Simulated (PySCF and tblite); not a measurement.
Results of a calculation; reference values are marked as such.
C8H7ClO, numbered as in [OH:1][c:2]1[cH:3][c:4]([Cl:5])[c:6]2[c:7]([cH:8]1)[CH2:9][CH2:10]2.

Conformers came from 60 starts (ETKDG and KDG, MMFF94s, GFN2-xTB); geometries are GFN2-xTB. Weights use PBE0-D3(BJ)/pcSseg-1 energies plus GFN2-xTB zero-point and thermal terms (modes under about 100 cm⁻¹ blended into free rotors). Symmetry numbers and mirror images are counted. Conformers within 2.5 kcal/mol (GFN2-xTB free energy) were kept, 2 at most. (PySCF 2.14, tblite 0.8.)

Rotational constants are equilibrium values for the commonest isotopes; dipoles come from the energy level named.

Torsions listed: H1–O1–C2–C3. The 4-ring runs over atoms 6–7–9–10.

```
conformer              shape  symmetry
        1    4-ring flat; 0°        Cs
        2  4-ring flat; 180°        Cs
```

(1) Give the rotational constants and dipole components, as needed to look for these species in a jet-cooled rotational spectrum.

(2) Which type of transition is strongest for conformer 1?

Results:

(1) 
```
conformer  A (MHz)  B (MHz)  C (MHz)  abs μa (D)  abs μb (D)  abs μc (D)     κ  Ic−Ia−Ib (u Å²)
        1     1395     1127      628        0.57        0.25        0.00  0.30             -6.4
        2     1399     1125      629        2.21        2.35        0.00  0.29             -6.3
```

(2) a-type, since that component is clearly the largest; the top is asymmetric (κ = 0.30).

Cost: the run behind this (17 atoms in its input) took 58 s of wall time on one thread of AMD EPYC 7B13. The host was shared, so the time is rough.
